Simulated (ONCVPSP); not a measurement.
## lawrencium: ONCV pseudisation with PBE, scalar-relativistic reference atom.

* Element: lawrencium
* Generator: ONCVPSP 4.0.1
* Type: optimised norm-conserving Vanderbilt (ONCV)
* Functional: PBE
* Relativity: scalar-relativistic
* Frozen core: [Xe] 4f14 5d10
* Valence charge: 25
* Reference configuration: 5f13 6s2 6p6 6d1 7s2 7p1
* Partial waves: 6s+7s: rc 1.65 bohr, ncon 3, nbas 6, qcut 8.5 1/bohr, 2 projectors; 6p+7p: rc 2.25 bohr, ncon 4, nbas 7, qcut 5.4 1/bohr, 2 projectors; 6d: rc 2.85 bohr, ncon 3, nbas 7, qcut 4.7 1/bohr, 1 projector; 5f: rc 1.30 bohr, ncon 3, nbas 8, qcut 14 1/bohr, 1 projector
* Local potential: polynomial inside 1.10 bohr (lpopt 5, dvloc0 0 Ha)
* Core correction: Teter function, fcfact 3.75, rcfact 1.45

All-electron outer shells of the reference configuration (PBE, scalar-relativistic, ld1.x):

```
shell  level (eV)  outermost node (bohr)  outermost maximum (bohr)
   5p     -328.45                   0.34                      0.58
   5d     -166.89                   0.36                      0.64
   6s      -78.09                   0.62                      1.07
   6p      -35.57                   0.72                      1.30
   5f      -19.58                   0.35                      0.76
   7s       -7.24                   1.38                      2.73
   6d       -4.16                   0.85                      1.90
   7p       -2.03                   1.79                      4.02
```

Is a potential produced?

No. ONCVPSP 4.0.1 stopped with "ERROR pspot: first pseudo wave function has node, program will stop": the optimised pseudo-wave of the first projector has a node, so the radial equation cannot be inverted for a potential. It happened in the s channel.

Timing: the ONCVPSP run behind this lasted 0.21 s of wall time on one thread (processor not recorded).
